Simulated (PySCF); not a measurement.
**Spectroscopy problems**

[PySCF: structure optimised with GFN2-xTB; shielding tensors at PBE0/pcSseg-1 (GIAO); a single conformation; non-relativistic; fast rotation and ring inversion assumed for equivalent nuclei; in vacuum]

Referencing at the same level of theory: TMS for ¹H (31.72 ppm), ¹³C (186.93 ppm). Splittings of carbon signals by F and P are missing where no couplings were computed. Where no couplings were computed, multiplicities follow the n + 1 count of equivalent neighbours, and m marks all less simple cases (inequivalent or close neighbours, rings, F or P nearby). Shifts are as computed. Against solution values, carbons near 30 ppm lie about +3 ppm off and those near 130 ppm about +5 ppm; carbons on Cl a further +6 ppm. Of 1211 compounds with measured shifts, 218 miss one by over three times the rms of a fit or turn the order of signals round; such compounds aren't used in these exercises. Carbons bonded to Cl come out too deshielded.

(1) C8H7F. ¹H NMR (600 MHz, computed): δ 5.92 (m, 1H), 5.84 (m, 1H), 5.47 (m, 1H), 5.42 (m, 1H), 3.31 (m, 1H), 3.29 (m, 1H), 3.16 (m, 1H). ¹³C{¹H} NMR (computed): δ 137.8 (CH), 135.5 (CH), 130.0 (CH), 122.7 (CH), 107.6 (C), 57.4 (CH), 56.3 (CH), 50.6 (CH). Identify the compound.

(2) C5H4ClF3O. ¹H NMR (600 MHz, computed): δ 7.61 (m, 1H), 2.58 (d, 3H). ¹³C{¹H} NMR (computed): δ 173.0 (C), 166.0 (CH), 133.7 (C), 131.1 (C), 19.8 (CH3). What is it?

Answers

(1) SMILES [C@@H]12[C@@]3(F)C=C[C@@H](C=C1)[C@H]32. Rings plus π bonds: 5 (3 rings in the answer). 8 carbon signals for 8 carbons: no two carbons are equivalent. Carbon types of the structure: 1 × C, 7 × CH, which accounts for all hydrogens. δC 137.8, 135.5, 130.0, 122.7: alkene CH; an sp2 carbon of a C=C bond. δC 107.6, 56.3, 50.6: three-membered-ring carbon. δH 5.92, 5.84, 5.47, 5.42: hydrogen on an alkene CH; olefinic region. δH 3.16: hydrogen on an allylic sp3 CH; allylic position.

The shifts were computed for this structure.

(2) `C/C=C(\C(=O)Cl)C(F)(F)F`. Rings plus π bonds: 2 (no ring in the answer). 5 carbon signals for 5 carbons: no two carbons are equivalent. Carbon types of the structure: 3 × C, 1 × CH, 1 × CH3, which accounts for all hydrogens. δC 173.0: carbonyl carbon. δC 166.0: β carbon of a C=C–C=O unit; conjugation with the carbonyl draws π density from the β position. δC 133.7: α carbon of a C=C–C=O unit; as expected for a trigonal carbon in a double bond. δC 131.1: CF3 carbon; 3 electronegative neighbours deshield it.

This is the structure that produced the data.

Of two timed runs behind this (PBE0/pcSseg-1 NMR shielding; inputs of 14 to 16 atoms), the shorter needed 92 s of wall time and the longer 1.7 min, on one thread (processor not recorded).
